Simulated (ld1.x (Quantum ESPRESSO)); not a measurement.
# LDA (PZ) PAW dataset for zirconium (Zr), scalar-relativistic all-electron reference.

ld1.x (Quantum ESPRESSO) 7.5 was run on this input:

```
&input
   title='Zr', zed=40., rel=1, dft='PZ', iswitch=3,
   config='[Kr] 4d2 5s1 5p0',
   nld=3, rlderiv=3.30, eminld=-5.0, emaxld=5.0, deld=0.02
 /
 &inputp
   pseudotype=3, lpaw=.true., tm=.true., lloc=-1, rcloc=1.70,
   nlcc=.true., new_core_ps=.true., rcore=0.80,
   which_augfun='GAUSS', rmatch_augfun=1.45,
   file_pseudopw='Zr.UPF', file_wfcaegen='ae.wfc', file_wfcncgen='nc.wfc', file_beta='beta', file_chi='chi', file_wfcusgen='us.wfc'
 /
6
5S  1  0   1.00   0.00  2.40  3.05  0.0
5S  1  0   0.00   1.20  2.40  3.05  0.0
4P  2  1   6.00   0.00  2.25  2.50  0.0
5P  3  1   0.00   0.00  2.25  2.50  0.0
4D  3  2   2.00   0.00  1.45  1.70  0.0
4D  3  2   0.00  -0.35  1.45  1.70  0.0
 &test
   configts(1)='4p6 4d2 5s1 5p0'
 /
```

Command:

```bash
ld1.x < Zr.in > Zr.out
```

Resulting log (shortened: banner, matrices, multipoles, cross overlaps and the repeated all-electron block are left out):

```
Program LD1 v.7.5
     --------------------------- All-electron run ----------------------------

     Zr
     scalar relativistic calculation

     atomic number is 40.00
     dft =PZ   lsd =0 sic =0 latt =0  beta=0.20 tr2=1.0E-14
     Exchange-correlation= PZ
                           (   1   1   0   0   0   0   0)
     mesh =1225 r(mesh) = 100.59681 a.u. xmin = -7.00 dx = 0.01250
     1 Ry =  13.60569312 eV, c = 137.03599908

     n l     nl                  e(Ry)          e(Ha)          e(eV)
     1 0     1S 1( 2.00)     -1308.7141      -654.3570    -17805.9623
     2 0     2S 1( 2.00)      -181.8043       -90.9021     -2473.5734
     2 1     2P 1( 6.00)      -162.3094       -81.1547     -2208.3325
     3 0     3S 1( 2.00)       -30.1647       -15.0824      -410.4120
     3 1     3P 1( 6.00)       -23.8146       -11.9073      -324.0135
     4 0     4S 1( 2.00)        -4.5032        -2.2516       -61.2688
     4 1     4P 1( 6.00)        -2.8850        -1.4425       -39.2519
     3 2     3D 1(10.00)       -13.3559        -6.6779      -181.7157
     4 2     4D 1( 2.00)        -0.7488        -0.3744       -10.1878
     5 0     5S 1( 1.00)        -0.7514        -0.3757       -10.2234
     5 1     5P 1( 0.00)        -0.4733        -0.2366        -6.4391

     final scf error:  2.5E-15 reached in  34 iterations

     Etot =   -7188.652329 Ry,   -3594.326165 Ha,  -97806.597558 eV

     Ekin =    7389.314207 Ry,    3694.657104 Ha,  100536.741491 eV
     Encl =  -17298.341892 Ry,   -8649.170946 Ha, -235355.931325 eV
     Eh   =    2939.858526 Ry,    1469.929263 Ha,   39998.812935 eV
     Exc  =    -219.483170 Ry,    -109.741585 Ha,   -2986.220658 eV

     normalization and overlap integrals

     s(1S/1S) =  1.000000  <r> =   0.0371  <r2> =    0.0019  r(max) =   0.0241
     s(2S/2S) =  1.000000  <r> =   0.1628  <r2> =    0.0312  r(max) =   0.1368
     s(2P/2P) =  1.000000  <r> =   0.1418  <r2> =    0.0246  r(max) =   0.1093
     s(3S/3S) =  1.000000  <r> =   0.4594  <r2> =    0.2420  r(max) =   0.4111
     s(3P/3P) =  1.000000  <r> =   0.4628  <r2> =    0.2497  r(max) =   0.4010
     s(4S/4S) =  1.000000  <r> =   1.2116  <r2> =    1.6667  r(max) =   1.0764
     s(4P/4P) =  1.000000  <r> =   1.3674  <r2> =    2.1484  r(max) =   1.1748
     s(3D/3D) =  1.000000  <r> =   0.4528  <r2> =    0.2481  r(max) =   0.3451
     s(4D/4D) =  1.000000  <r> =   2.1419  <r2> =    5.5684  r(max) =   1.5859
     s(5S/5S) =  1.000000  <r> =   3.3916  <r2> =   12.9728  r(max) =   2.9628
     s(5P/5P) =  1.000000  <r> =   4.2106  <r2> =   20.0460  r(max) =   3.6642

     ------------------------ End of All-electron run ------------------------

     --------------------- Generating PAW atomic setup --------------------

      Generating local potential from pseudized AE potential:
      Matching radius rcloc =   1.7000

      Local pseudo, rcloc= 1.709 Estimated cut-off energy=     8.28 Ry

      Computing core charge for nlcc:

       r > 0.81 : true rho core
      Core charge pseudized with two Bessel functions
      Integrated core pseudo-charge :  15.03
      Wfc-us  5S rcutus= 3.038  Estimated cut-off energy=     4.85 Ry
      Wfc-us  5S rcutus= 3.038  Estimated cut-off energy=     8.82 Ry
      Wfc-us  4P rcutus= 2.487  Estimated cut-off energy=    14.07 Ry
      Wfc-us  5P rcutus= 2.487  Estimated cut-off energy=    26.61 Ry
      Wfc-us  4D rcutus= 1.709  Estimated cut-off energy=    38.18 Ry
      Wfc-us  4D rcutus= 1.709  Estimated cut-off energy=    39.04 Ry

     Required augmentation: GAUSS   radius:    1.450000
     Message from routine us2paw:
     GAUSS augmentation functions are ususally harder than BESSEL; use BESSEL instead unless you have discontinuity in local potential

     Estimated PAW energy = -268.092616 Ryd

     ------------------- End of pseudopotential generation -------------------

     Computing logarithmic derivative in   3.29495
     Computing logarithmic derivative in   3.29495
     Computing the partial wave expansion
     R is outside the sphere for l=    0 j= 0.00
     R is outside the sphere for l=    0 j= 0.00
     R is outside the sphere for l=    1 j= 0.00
     R is outside the sphere for l=    1 j= 0.00
     R is outside the sphere for l=    2 j= 0.00
     R is outside the sphere for l=    2 j= 0.00

     ---------------------- Testing the pseudopotential ----------------------

     Zr
     scalar relativistic calculation

     atomic number is 40.00   valence charge is 10.00
     dft = SLA  PZ   NOGX NOGC   lsd =0 sic =0 latt =0  beta=0.20 tr2=1.0E-14
     mesh =1225 r(mesh) = 100.59681 xmin = -7.00 dx = 0.01250

     n l     nl             e AE (Ry)        e PS (Ry)    De AE-PS (Ry)
     2 1     4P   1( 6.00)       -2.88496       -2.88496        0.00000
     3 2     4D   1( 2.00)       -0.74879       -0.74879       -0.00000
     1 0     5S   1( 1.00)       -0.75141       -0.75141        0.00000
     3 1     5P   1( 0.00)       -0.47326       -0.47326       -0.00000

     eps = 1.6E-15  iter =  9

     Etot =   -7188.652329 Ry,   -3594.326165 Ha,  -97806.597558 eV
     Etotps =  -268.092613 Ry,    -134.046306 Ha,   -3647.585817 eV

     Ekin =     101.495090 Ry,      50.747545 Ha,    1380.911047 eV
     Encl =    -193.211671 Ry,     -96.605836 Ha,   -2628.778704 eV
     Ehrt =      43.107138 Ry,      21.553569 Ha,     586.502496 eV
     Ecxc =    -219.483170 Ry,    -109.741585 Ha,   -2986.220657 eV
     (Ecc =     -43.278430 Ry,     -21.639215 Ha,    -588.833042 eV)

     ---------------------- End of pseudopotential test ----------------------
```

Note: ghost state, extra bound levels that the all-electron valence spectrum of the same l lacks: s at -96.3 eV (p, d not tested). A true bound ghost makes a file unfit for plane-wave use. Its overlap operator is not positive definite in a basis up to 400 Ry (lowest eigenvalue p -0.45, d -69.49), so the file is unfit for use: the generalised eigenproblem breaks down once the basis is large enough, and its test numbers describe a broken file.

Generation and configuration tests took about 1.2 s on one core of a shared server CPU.

Transferability test of the new file with ld1.x, input:

```
&input
   title='Zr', zed=40., rel=1, dft='PZ', iswitch=2,
   config='[Kr] 4d2 5s1 5p0'
 /
 &test
   file_pseudo='Zr.UPF', nconf=10,
   configts(1)='4p6 4d2 5s1 5p0',
   configts(2)='4p6 4d2 5s2 5p0',
   configts(3)='4p6 4d2 5s0 5p0',
   configts(4)='4p6 4d1 5s0 5p0',
   configts(5)='4p6 4d2 5s1.5 5p0',
   configts(6)='4p6 4d3 5s1 5p0',
   configts(7)='4p6 4d1 5s2 5p1',
   configts(8)='4p6 4d2 5s0 5p1',
   configts(9)='4p6 4d2 5s1 5p0', lsdts(9)=1,
   configts(10)='4p6 4d2 5s2 5p0', lsdts(10)=1
 /
```

```bash
ld1.x < Zr.test.in > Zr.test.out
```

Pseudopotential blocks of its output, shortened (energy terms left out):

```
     ---------------------- Testing the pseudopotential ----------------------

     n l     nl             e AE (Ry)        e PS (Ry)    De AE-PS (Ry)
     2 1     4P   1( 6.00)       -2.88496       -2.88496        0.00000
     3 2     4D   1( 2.00)       -0.74879       -0.74879       -0.00000
     1 0     5S   1( 1.00)       -0.75141       -0.75141        0.00000
     3 1     5P   1( 0.00)       -0.47326       -0.47326       -0.00000

     eps = 1.6E-15  iter =  9

     Etot =   -7188.652329 Ry,   -3594.326165 Ha,  -97806.597558 eV
     Etotps =  -268.092613 Ry,    -134.046306 Ha,   -3647.585817 eV

     ---------------------- End of pseudopotential test ----------------------
```

The test run then stopped with an error in new_paw_hamiltonian: “negative rho”.
